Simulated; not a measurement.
Geometry optimisation, DFT PBE-D3(BJ), scalar-relativistic, plane waves, PAW.

Input file:

```yaml
crystal:
  lattice:
    - [4.58, 0.0, 0.0]
    - [2.29, 3.966396, 0.0]
    - [0.0, 0.0, 17.382645]
  atoms:
    - { symbol: Be, position: [-0.1666667, 0.3333333, 0.0575286] }
    - { symbol: Be, position: [0.3333333, 0.3333333, 0.0575286] }
    - { symbol: Be, position: [-0.1666667, 0.8333333, 0.0575286] }
    - { symbol: Be, position: [0.3333333, 0.8333333, 0.0575286] }
    - { symbol: Be, position: [0.0, 0.0, 0.1607474] }
    - { symbol: Be, position: [0.5, 0.0, 0.1607474] }
    - { symbol: Be, position: [0.0, 0.5, 0.1607474] }
    - { symbol: Be, position: [0.5, 0.5, 0.1607474] }
    - { symbol: Be, position: [-0.1666667, 0.3333333, 0.2639662] }
    - { symbol: Be, position: [0.3333333, 0.3333333, 0.2639662] }
    - { symbol: Be, position: [-0.1666667, 0.8333333, 0.2639662] }
    - { symbol: Be, position: [0.3333333, 0.8333333, 0.2639662] }
    - { symbol: Be, position: [0.0, 0.0, 0.3671849] }
    - { symbol: Be, position: [0.5, 0.0, 0.3671849] }
    - { symbol: Be, position: [0.0, 0.5, 0.3671849] }
    - { symbol: Be, position: [0.5, 0.5, 0.3671849] }
    - { symbol: "N", position: [0.8138541, 0.8267101, 0.4977749] }
    - { symbol: "N", position: [1.0118406, 0.9111509, 0.5035278] }
basis:
  ecutwfc: 420.0
kpoints:
  mp_grid: { grid: [4, 4, 1] }
hamiltonian:
  xc: pbe
  dispersion: d3bj
scf:
  occupations: { method: gaussian, width: 0.1 }
  lower_state_search: "off"
relax:
  f_tol: 0.03
  max_steps: 60
  adjacent_minimum: "off"
  constraints: [{ sites: [0, 1, 2, 3] }]
output:
  write_density: true
  write_potential: true
  elf: true
  volumetric_format: npy
```

Run as:

```bash
$ dft run input.yaml --threads 1 --pin off --max-ram 3072MiB --backend cpu --events-out ev --progress --plain --runs-dir out
```

Where does it end, and by what steps?

The forces met the threshold. The force dipped under the threshold on the way, but the program's further checks kept it going. Limits of this set-up: coarse k mesh, thin slab, slab without dipole correction. After 12 steps the energy has fallen by 0.682 eV; N18 moved furthest, 1.35 Å.

| step | energy less start (eV) | largest force component (eV/Å) | accepted |
| --- | --- | --- | --- |
| 0 | 0.0000 | 4.084 | yes |
| 1 | -0.3915 | 1.292 | yes |
| 2 | -0.5514 | 0.623 | yes |
| 3 | -0.6157 | 0.452 | yes |
| 4 | -0.6465 | 0.425 | yes |
| 5 | -0.6701 | 0.139 | yes |
| 6 | -0.6769 | 0.031 | yes |
| 7 | -0.6763 | 0.895 | no |
| 8 | -0.6793 | 0.023 | yes |
| 9 | -0.6793 | 0.518 | yes |
| 10 | -0.6804 | 0.469 | yes |
| 11 | -0.6818 | 0.008 | yes |
| 12 | -0.6818 | 0.007 | yes |

```xyz
18
Lattice="4.5800 0.0000 0.0000 2.2900 3.9664 0.0000 0.0000 0.0000 17.3826" Properties=species:S:1:pos:R:3
Be 0.000 1.322 1.000
Be 2.290 1.322 1.000
Be 1.145 3.305 1.000
Be 3.435 3.305 1.000
Be -0.002 -0.001 2.754
Be 2.292 -0.002 2.752
Be 1.144 1.986 2.753
Be 3.435 1.983 2.747
Be 0.000 1.323 4.489
Be 2.290 1.322 4.484
Be 1.145 3.305 4.510
Be 3.435 3.305 4.490
Be 0.010 0.006 6.246
Be 2.280 0.009 6.247
Be 1.147 1.970 6.248
Be 3.432 1.981 6.237
N 5.760 3.235 9.712
N 6.648 3.762 10.098
```

Whether the end is a true minimum wasn't checked by a vibrational analysis.

The run took 55 s on 1 thread of Intel(R) Xeon(R) 6975P-C (Granite Rapids), on a shared host, peak memory 0.55 GiB.
